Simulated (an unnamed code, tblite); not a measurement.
Cost and result up the ladder for Si(NCO)4 (SiC₄N₄O₄) (13 atoms). Total charge 0; singlet. Geometry: r2SCAN-D4/def2-SVP.

Cartesian coordinates in Å:
```
Si -0.0001 0.0002 0.0001
N 1.2764 -0.0528 1.1143
C 2.1903 -0.1028 1.8947
O 3.0777 -0.1502 2.6540
N -1.1168 1.1833 0.4765
C -1.9201 2.0179 0.8004
O -2.6997 2.8294 1.1166
N -0.7663 -1.5111 -0.0540
C -1.3174 -2.5800 -0.0762
O -1.8522 -3.6190 -0.0993
N 0.6063 0.3813 -1.5364
C 1.0472 0.6648 -2.6190
O 1.4747 0.9390 -3.6717
```

The unnamed code on 2 threads of AMD EPYC 7R13 on a shared host and a share (18 GiB) of an NVIDIA H100 80GB HBM3; xTB runs through tblite. Times are rough, summed over both states, and most runs start from the orbitals of an earlier one. PBE0-D4/def2-TZVP serves as the yardstick here, not as an exact answer. The other state is a triplet.

The xTB rows come from tblite. Single mean-field runs in def2-TZVP are fitted with def2-universal-jkfit. HOMO above LUMO, or a gap near zero within one spin, warns that the state may not be the lowest or that an electron is smeared out.

xTB has no spin-polarisation term.

```tsv
level	functions	vertical triplet (eV)	difference from PBE0-D4/def2-TZVP (eV)	remarks
GFN2-xTB	57	5.64	-0.89	–
r2SCAN-D4/def2-TZVP	409	6.31	-0.22	–
GFN1-xTB	57	5.83	-0.70	–
PBE0-D4/def2-TZVP	409	6.53	0.00	–
PBE-D4/def2-TZVP (with forces)	409	5.99	-0.54	gap within one spin near zero (triplet)
```

**Question.** Estimate how long each takes.

**Answer.** PBE-D4/def2-TZVP (with forces) 6.9 s; PBE0-D4/def2-TZVP 8.2 s; r2SCAN-D4/def2-TZVP 12 s. On shared hardware such times vary by a factor of up to 3.
